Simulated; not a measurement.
Reactions of BH5SiZn2, SMILES `[BH2][Zn][SiH2][ZnH]`.

Computed with an electronic-structure code on PBE0-D4/def2-TZVP structures; ΔE is electronic, products minus reactants. CBS: MP2 limit from def2 TZ/QZ plus the TZ coupled-cluster correction, frozen cores. This one scheme is used for every species, atoms too. Functionals use def2-TZVPP. B3LYP here is the variant with VWN-RPA as its local correlation; programs differ in this. No spin–orbit coupling; open shells (•) take unrestricted orbitals. Spin–orbit coupling would lower the free atoms: a little for B, Si. For Br outer-core shells are correlated without core-valence functions, so the limit isn't a true one: a few kJ/mol of doubt a bond, and 10 to 20 or more in all where bonds break to atoms. Scalar relativity is left out up to krypton. One conformer a species, not always the lowest.

| reaction | CCSD(T)/CBS(def2) (kJ/mol) |
| --- | --- |
| `[BH2][Zn][SiH2][ZnH]` + HBr → `[ZnH][Br]` + `[BH2][Zn][SiH3]` | -127 |
| `[BH2][Zn][SiH2][ZnH]` + `[AlH2][S][SiH3]` → `[AlH2][SiH2][ZnH]` + `[BH2][Zn][S][SiH3]` | ? |
| `[BH2][Zn][SiH2][ZnH]` + CH₃OH → `C[O][ZnH]` + `[BH2][Zn][SiH3]` | -6 |
| `[BH2][Zn][SiH2][ZnH]` + H–F → `[F][ZnH]` + `[BH2][Zn][SiH3]` | ? |
| `[BH2][Zn][SiH2][ZnH]` + `[AlH2][SiH3]` → `[BH2][Zn][SiH3]` + `[AlH2][SiH2][ZnH]` | -3 |
| `[BH2][Zn][SiH2][ZnH]` → B• + 5 H• + Si• + 2 Zn (atom) | 2022 |
| `[BH2][Zn][SiH2][ZnH]` + `C[CH2][AlH2]` → `[BH2][Zn][CH2]C` + `[AlH2][SiH2][ZnH]` | ? |
| `[BH2][Zn][SiH2][ZnH]` + `N=CO` → `[BH2][Zn][SiH3]` + `O/C=[N]/[ZnH]` | 6 |
| `[BH2][Zn][SiH2][ZnH]` + `[SiH3]Cl` → `Cl[SiH2][ZnH]` + `[BH2][Zn][SiH3]` | 18 |
| `[BH2][Zn][SiH2][ZnH]` + H₂ → `[BH2][Zn][SiH3]` + `[ZnH2]` | 21 |

Q: Fill in the missing values. (Best estimate.)

A: the program gave: `[BH2][Zn][SiH2][ZnH]` + `[AlH2][S][SiH3]` → `[AlH2][SiH2][ZnH]` + `[BH2][Zn][S][SiH3]`: +20.9 kJ/mol; `[BH2][Zn][SiH2][ZnH]` + H–F → `[F][ZnH]` + `[BH2][Zn][SiH3]`: -52.3 kJ/mol; `[BH2][Zn][SiH2][ZnH]` + `C[CH2][AlH2]` → `[BH2][Zn][CH2]C` + `[AlH2][SiH2][ZnH]`: +31.7 kJ/mol.

Largest T1 diagnostic: 0.018, for `[F][ZnH]`.

Wall-clock times of runs on species here (2 to 11 atoms): PBE0-D4/def2-TZVPP single point (20 runs), 0.05 to 3.4 s each on 2 to 4 threads, plus one NVIDIA H100 GPU for one of the runs; PBE0-D4/def2-TZVP vibrational analysis (18 runs), 0.15 s to 1.9 min each on 2 to 4 threads, plus one NVIDIA H100 GPU for one of the runs. They ran on various AMD EPYC, Arm Neoverse and Intel Xeon processors (where recorded). Some hosts and some GPUs were shared with other jobs. The program was a development build.
